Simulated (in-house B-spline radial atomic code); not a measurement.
# RPA and G0W0 on B3LYP (VWN-RPA): the polonium ion Po⁴⁺

Configuration [Xe] 4f14 5d10 6s2, mean-field start B3LYP (VWN-RPA). Computed with a B-spline radial code for spherical atoms: all electrons, scalar-relativistic (spin-free one-electron X2C), finite nucleus, each spin shell either full or empty, empty states to l = 9 with an (l + 1/2)⁻⁴ tail; G0W0 by contour deformation at full frequency.

Without the two-electron picture change, the correlation of inner shells comes somewhat too large for so heavy an element.

Command:
```bash
python run_gw.py task.json out
```
Settings (radii: box in bohr, nucleus in fm):
```
Z                        84
electrons                80
configuration            [Xe] 4f14 5d10 6s2
hamiltonian              x2c
method                   b3lyp
lmax                     9
rms_radius               5.5628
spin_polarised           False
box_radius               11.96
intervals                67
ion_configuration        [Xe] 4f14 5d10 6s1
```

Cost of the run: 23 s on 1 thread of Arm Neoverse N1, with other jobs on the host.

Energies (hartree):

```json
{"term": "mean-field total", "value": "-22195.07880"}
{"term": "Hartree-Fock functional on these orbitals", "value": "-22188.56138"}
{"term": "direct second order", "value": "-8.1858"}
{"term": "second-order exchange", "value": "2.0214"}
{"term": "SOSEX correction", "value": "1.9062"}
```

(1) What is the RPA correlation energy, and what remains with SOSEX?

Quasi-particle levels (eV):

```json
{"level": "6s", "occupied": "yes", "mean field": "-54.82", "Σx - vxc": "-2.23", "Σc": "?", "QP weight": "?", "G0W0": "?"}
{"level": "5d", "occupied": "yes", "mean field": "-75.51", "Σx - vxc": "-7.41", "Σc": "0.17", "QP weight": "0.939", "G0W0": "-82.74"}
{"level": "6p", "occupied": "no", "mean field": "-38.78", "Σx - vxc": "4.89", "Σc": "-1.49", "QP weight": "0.967", "G0W0": "-35.38"}
```

G0W0 = mean field + (Σx - vxc) + Σc, with Σc (partial-wave tail included) taken at the quasi-particle energy. Only the outer levels were computed. Levels of low weight are left out.

(2) Where does G0W0 put 6s?

(3) What does it cost to remove one electron (to [Xe] 4f14 5d10 6s1) by differences of total energies, each species on its own start (correlation terms add to the Hartree-Fock functional)?

Answers

(1) RPA gives -7.2259 hartree (-2.46 eV per electron); RPA + SOSEX gives -5.3198, and the second-order doubles -6.1644 hartree (no singles). RPA lacks exchange-type terms and so overcorrelates at short range.

(2) At -59.50 eV, with Σc = -2.45 eV and a quasi-particle weight of 0.964. The tabulated removal energy is 57 ± 1.9 eV (NIST, tabulated theory); the calculation leaves out spin-orbit coupling, Breit and QED terms, and what these don't explain is the method's own error.

(3) B3LYP (VWN-RPA) 59.26 eV, Hartree-Fock functional 56.63 eV, + RPA 59.32 eV, + RPA + SOSEX 58.73 eV, + second order 60.28 eV. Tabulated: 57 ± 1.9 eV (NIST, tabulated theory); the calculation leaves out spin-orbit coupling, Breit and QED terms, and what these don't explain is the method's own error.
